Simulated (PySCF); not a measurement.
**Dipole polarisabilities along the 6p block**

Calculated with PySCF 2.14 for the ground configurations, without spin-orbit coupling: coupled response for Hartree-Fock and DFT, finite fields for MP2 and CCSD(T), with Tl 5s2 5p6 5d10; Pb 5s2 5p6 5d10; Bi 5s2 5p6 5d10; Po 5s2 5p6 5d10; At 5s2 5p6 5d10; Rn 5s2 5p6 5d10 frozen. Mean α in bohr³, C₆ of like pairs in atomic units.

```
                                                      species  α UHF  α PBE  α PBE0  α MP2  α CCSD(T)  α recommended (Schwerdtfeger and Nagle)  C₆ UHF  C₆ PBE  C₆ PBE0
Tl [Xe] 4f14 5d10 6s2 6p1 (aug-cc-pVDZ-PP with ECP60MDF, ECP)  76.16  82.64   77.45  75.92      74.82                                   50 ± 2   788.4   810.6    763.5
Pb [Xe] 4f14 5d10 6s2 6p2 (aug-cc-pVDZ-PP with ECP60MDF, ECP)  61.63  66.76   63.48  61.55      61.46                                   47 ± 3   699.9   746.5    707.2
Bi [Xe] 4f14 5d10 6s2 6p3 (aug-cc-pVDZ-PP with ECP60MDF, ECP)  49.26  53.42   51.09  49.20      49.44                                   48 ± 4   572.2   620.4    589.5
At [Xe] 4f14 5d10 6s2 6p5 (aug-cc-pVDZ-PP with ECP60MDF, ECP)  36.45  39.47   38.20  37.17      37.55                                   42 ± 4   432.7   475.4    457.1
                  Rn [Rn] (aug-cc-pVDZ-PP with ECP60MDF, ECP)  30.99  33.42   32.44  31.54      31.79                                   35 ± 2   364.9   400.0    385.8
```

(1) Fill in the row of Po [Xe] 4f14 5d10 6s2 6p4 (aug-cc-pVDZ-PP with ECP60MDF, ECP).

Hartree-Fock lacks correlation. MP2 and CCSD(T) carry the error of the frozen core. All values carry a basis error, and heavy open shells lack spin-orbit coupling.

## Answers

(1) α UHF 43.08; α PBE 46.81; α PBE0 45.09; α MP2 43.86; α CCSD(T) 44.36; α recommended (Schwerdtfeger and Nagle) 44 ± 4; C₆ UHF 510.9; C₆ PBE 561.0; C₆ PBE0 536.8.
